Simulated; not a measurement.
All-electron atom: Mc in [Rn] 5f14 6d8 7s2 7p5 (a chosen configuration; the ground configuration is not known).

All-electron calculation, scalar-relativistic Kohn-Sham, PBE, spin-polarised, spherical densities, finite nucleus; open shells are filled with parallel spins first (spin-orbit coupling, left out, can overturn this in heavy ions); Fermi nuclear charge, rms radius 6.1 fm (estimated from 0.836 A^(1/3) + 0.57 fm). Program: a radial shooting solver on a logarithmic mesh with Libxc functionals.

Energy parts (eV):
total: -1372137.04
kinetic: 1862075.55
electron-nucleus: -3696756.92
Hartree: 482084.36
exchange-correlation: -19540.03

Orbitals (lengths in bohr, moments of r in powers of bohr; <r^-3> diverges for s and p1/2):
orbital  occ.  eigenvalue (eV)       <r>      <r^2>  <r^-3>
1s up       1        -206862.8  0.009300  0.0001275       -
1s down     1        -206862.8  0.009300  0.0001275       -
2s up       1        -42704.17   0.03910   0.001846       -
2s down     1        -42704.06   0.03910   0.001846       -
2p up       3        -31428.95   0.04012   0.001988  132400
2p down     3        -31428.83   0.04012   0.001988  132400
3s up       1        -11533.35    0.1025    0.01210       -
3s down     1        -11533.29    0.1025    0.01210       -
3p up       3        -8537.509    0.1131    0.01490   35270
3p down     3        -8537.452    0.1131    0.01490   35270
3d up       5        -6821.399    0.1048    0.01282    2963
3d down     5        -6821.309    0.1048    0.01282    2963
4s up       1        -3351.005    0.2186    0.05397       -
4s down     1        -3350.898    0.2186    0.05397       -
4p up       3        -2383.023    0.2478    0.06975   10360
4p down     3        -2382.931    0.2478    0.06975   10360
4d up       5        -1730.990    0.2562    0.07538   824.2
4d down     5        -1730.881    0.2562    0.07538   824.2
4f up       7        -1139.632    0.2425    0.06764   193.5
4f down     7        -1139.526    0.2425    0.06764   193.5
5s up       1        -903.6093    0.4292     0.2060       -
5s down     1        -903.3731    0.4292     0.2060       -
5p up       3        -579.2430    0.5004     0.2808    3023
5p down     3        -579.0365    0.5004     0.2808    3022
5d up       5        -339.1915    0.5622     0.3576   214.5
5d down     5        -338.9855    0.5621     0.3573   214.5
6s up       1        -185.7509    0.8605     0.8235       -
6s down     1        -185.0366    0.8588     0.8204       -
5f up       7        -121.3078    0.6552     0.4962   38.21
5f down     7        -120.9816    0.6541     0.4944   38.30
6p up       3         -94.7134     1.069      1.276   659.8
6p down     3         -93.4770     1.067      1.271   665.4
6d up       5         -28.9746     1.416      2.275   32.29
6d down     3         -27.4988     1.419      2.286   32.34
7s up       1         -23.1397     1.958      4.288       -
7s down     1         -21.9249     1.971      4.347       -
7p up       3          -6.3914     2.908      9.631   72.64
7p down     2          -5.6240     2.976      10.14   68.32

The highest occupied level is 7p down at -5.624 eV. Summed over all electrons, <r^2> = 100.4 bohr^2, which gives a Langevin (diamagnetic) susceptibility term of -79.5 x 10^-6 cm^3/mol. Spin moment in Bohr magnetons: 3. The electron density at the nucleus is 5.385e+07 e/bohr^3 (large components only). The spin density at the nucleus is -51.1 e/bohr^3 (1s -3.2, 2s -12.2, 3s 6.6, 4s 8.6, 5s -0.7, 6s -129.3, 7s 79.1).

Cost: the run behind this took 0.49 s of wall time on one thread of Arm Neoverse N1. The host was shared with other jobs.
